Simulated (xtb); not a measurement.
B$_{2}$, triplet, geometry from GFN2-xTB, atoms displaced at random by about 0.06 Å a coordinate; xtb with GFN2-xTB.

A correct input:

Here is a job for xtb.
```
$ xtb mol.xyz --gfn 2 --chrg 0 --uhf 2 --ohess --json

# file mol.xyz
2

B     -0.01512855    -0.00920136    -0.68441350
B     -0.07588206     0.03980541     0.68542406
```

It converges to -2.16337 Eh.

Edit:
```diff
-$ xtb mol.xyz --gfn 2 --chrg 0 --uhf 2 --ohess --json
+$ xtb mol.xyz --gfn 2 --chrg 0 --uhf 2 --ohess --optimise --json
```

### Question
What does the program do after this edit?

### Answer
An option is misspelt. The program ignores the option; the run is otherwise unchanged.

Edit:
```diff
-$ xtb mol.xyz --gfn 2 --chrg 0 --uhf 2 --ohess --json
+$ xtb mol.xyz --gfn 3 --chrg 0 --uhf 2 --ohess --json
```

### Question
What does the program do after this edit?

### Answer
--gfn 3 names no method. The program accepts it and gives the same energy as the correct input, -2.16337 Eh, so here the slip does no harm.

Edit:
```diff
-$ xtb mol.xyz --gfn 2 --chrg 0 --uhf 2 --ohess --json
+$ xtb mol.xyz --gfn 2 --chrg 0 --uhf 2 --ohess --alpb hexaen --json
```

### Question
What does the program do after this edit?

### Answer
The solvent name is misspelt. The program stops before any SCF cycle: `-1- solv_model_loadInternalParam: solvent: 'hexaen' is not parametrized`.
